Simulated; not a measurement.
Reactions of C$_{2}$H$_{7}$NSi, SMILES `CC(=N)[SiH3]`.

Isolated molecules relaxed with PBE0-D4/def2-TZVP; ΔE leaves out vibrations. CBS: MP2 limit from def2 TZ/QZ plus the TZ coupled-cluster correction, frozen cores. This one scheme is used for every species. Double bonds are as drawn, so ΔE can hold a change between cis and trans. DFT in def2-TZVPP. Elements past krypton have def2 core potentials. For I outer-core shells are correlated without core-valence functions, which leaves a few kJ/mol of doubt a bond. Each species was taken in one conformer, which may not be the lowest.

```tsv
reaction	r2SCAN-D4 (kcal/mol)
`CC(=N)[SiH3]` + H–F → `N=C(F)[SiH3]` + CH₄	-3.1
`CC(=N)[SiH3]` + `CCCCO` → `CCCCOC` + `N=C[SiH3]`	15.6
`CC(=N)[SiH3]` + CH₃OH → `COC(C)=N` + SiH₄	-9.1
`CC(=N)[SiH3]` + `CC(Cl)I` → `[SiH3]C(Cl)I` + `CC(C)=N`	-4.3
`CC(=N)[SiH3]` + H₂ → `N=C[SiH3]` + CH₄	-9.3
`CC(=N)[SiH3]` + `C/C=C/N` → `C/C([SiH3])=C\N` + `CC=N`	-6.2
`CC(=N)[SiH3]` + `NC(O)O` → `CNC(O)O` + `N=C[SiH3]`	15.7
```

Give the CCSD(T)/CBS values in the same order. (An estimate is asked.)

The program gave: 2.3, 15.3, -5.9, -4.5, -10.2, -5.7, 14.7 kcal/mol.

Largest T1 diagnostic: 0.014, for `N=C(F)[SiH3]`.

Wall-clock times of runs on species here: PBE0-D4/def2-TZVP vibrational analysis (15 runs), 0.15 s to 4.8 min each. They ran on 2 to 4 threads of various Arm Neoverse and Intel Xeon processors (where recorded). Some shared hosts; development build.
